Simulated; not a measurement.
Results of a calculation; reference values are marked as such.
Species: Nd II. Configuration: [Xe] 4f4 6s1.

Level of theory: Dirac Kohn-Sham, RPBE, spin-unpolarised, spherical densities, finite nucleus; open shells are shared between the two j in proportion to 2j + 1; Fermi nuclear charge, rms radius 4.9123 fm (a radial shooting solver on a logarithmic mesh with Libxc functionals).

Energy parts (eV):
part                      energy
total                 -262032.75
kinetic                282556.36
electron-nucleus      -639854.52
Hartree                101343.35
exchange-correlation    -6077.93

Orbitals (lengths in bohr, moments of r in powers of bohr; r(90%) holds 90 % of the orbital's charge):
orbital     occ.  eigenvalue (eV)      <r^4>  r(90%)      <r^2>      <r>
1s1/2          2        -43365.22  1.526e-06  0.0426  0.0007599  0.02363
2s1/2          2        -7016.030  0.0002480   0.156    0.01197   0.1005
2p1/2          2        -6637.543  0.0001551   0.139   0.008751  0.08422
2p3/2          4        -6117.535  0.0001967   0.147    0.01000  0.09063
3s1/2          2        -1526.779   0.009922   0.391    0.08092   0.2659
3p1/2          2        -1365.208   0.009160   0.384    0.07595   0.2556
3p3/2          4        -1261.381    0.01095   0.401    0.08330   0.2680
3d3/2          4        -980.2408   0.008214   0.374    0.06758   0.2394
3d5/2          6        -957.7982   0.008683   0.380    0.06965   0.2433
4s1/2          2        -308.3641     0.2523   0.873     0.4163   0.6073
4p1/2          2        -247.3850     0.2936   0.908     0.4428   0.6238
4p3/2          4        -224.9022     0.3501   0.948     0.4834   0.6519
4d3/2          4        -124.7371     0.5335    1.05     0.5711   0.7013
4d5/2          6        -120.7646     0.5651    1.07     0.5875   0.7114
5s1/2          2         -46.3353      8.845    2.12      2.443    1.474
5p1/2          2         -30.1254      15.22    2.43      3.135    1.662
5p3/2          4         -27.1054      18.85    2.57      3.481    1.751
6s1/2          1          -8.0598      517.7    5.91      18.58    4.064
4f5/2    1.71429          -7.8118      9.735    1.94      1.664    1.095
4f7/2    2.28571          -7.4069      10.85    1.99      1.735    1.115

The highest occupied level is 4f7/2 at -7.407 eV. Summed over all electrons, <r^2> = 61.36 bohr^2, which gives a Langevin (diamagnetic) susceptibility term of -48.6 x 10^-6 cm^3/mol. The density falls to 0.001 e/bohr^3 at r = 4.60 bohr. For comparison, the ionisation energy in NIST's Atomic Spectra Database is 10.78 eV (semi-empirical). In exact Kohn-Sham theory the highest level is minus the ionisation energy, but local and semilocal functionals leave it too shallow, through self-interaction and a potential that decays too fast; potentials with the right tail come closer. The electron density at the nucleus is 4.539e+05 e/bohr^3.

Beside tabulated values, note that spin-unpolarised runs miss the spin-polarisation part of the exchange energy of open shells.

Time and hardware: the run behind this needed 0.14 s on one thread of Arm Neoverse V2. The host was shared, so the time is rough.
